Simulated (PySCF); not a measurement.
Spectrum to structure. Level of theory: TDDFT CAM-B3LYP/def2-SVPD, vertical, gas phase, core orbitals frozen in the response in PySCF 2.14.0, density-fitted response routines. Geometries: GFN2-xTB, one conformer each.

```json
{"state": "S1", "λ (nm)": "224.9", "f": "0.031"}
{"state": "S2", "λ (nm)": "224.6", "f": "0.325"}
{"state": "S3", "λ (nm)": "201.1", "f": "0.0015"}
{"state": "S4", "λ (nm)": "180.8", "f": "0.0013"}
{"state": "S5", "λ (nm)": "169.8", "f": "0.0091"}
{"state": "S6", "λ (nm)": "169.0", "f": "0.0001"}
{"state": "S7", "λ (nm)": "168.1", "f": "0.036"}
{"state": "S8", "λ (nm)": "163.3", "f": "0.015"}
```

Triplets computed (Tamm–Dancoff): 3.30, 5.07, 5.71 eV.

Question: Which structure fits? All have the formula C4H8FNSi2.
A. `N#C/C([SiH3])=C(/[SiH3])CF`
B. `N#C[C@H](F)/C([SiH3])=C\[SiH3]`
C. `C#C[C@@H]1[SiH2]N[SiH2][C@@H]1F`

Answer: A. Its S1, at 5.51 eV, is the lowest among the candidates; the nearest of the others has S1 at 5.82 eV. S1 is HOMO-1→LUMO (89%). Löwdin shares by element: HOMO carbon 59% or more, nitrogen 16% (atoms not listed hold the other 26%); LUMO carbon 61% or more, nitrogen 12% (atoms not listed hold the other 26%). At the same level the other candidates give, for their lowest levels:
- `N#C[C@H](F)/C([SiH3])=C\[SiH3]`: 213 nm (f 0.002); 194 nm (f 0.358); 177 nm (f 0.052); 173 nm (f 0.010); 165 nm (f 0.006); T1 3.96 eV; HOMO -9.72, LUMO -0.50 eV
- `C#C[C@@H]1[SiH2]N[SiH2][C@@H]1F`: 198 nm (f 0.007); 194 nm (f 0.002); 184 nm (f 0.001); 180 nm (f 0.006); 178 nm (f 0.010); T1 5.44 eV; HOMO -8.77, LUMO 0.76 eV

The values belong to the conformer `[N:1]#[C:2]/[C:3]([SiH3:4])=[C:5](/[SiH3:6])[CH2:7][F:8]`: C3–C5–C7–F8 180°.

Cost: 3 timed runs behind this (TDDFT CAM-B3LYP/def2-SVPD; inputs of 16 atoms) took 2 to 2.3 min of wall time each, on one thread of Arm Neoverse N1 or Arm Neoverse V1. The hosts were shared, so the times are rough.
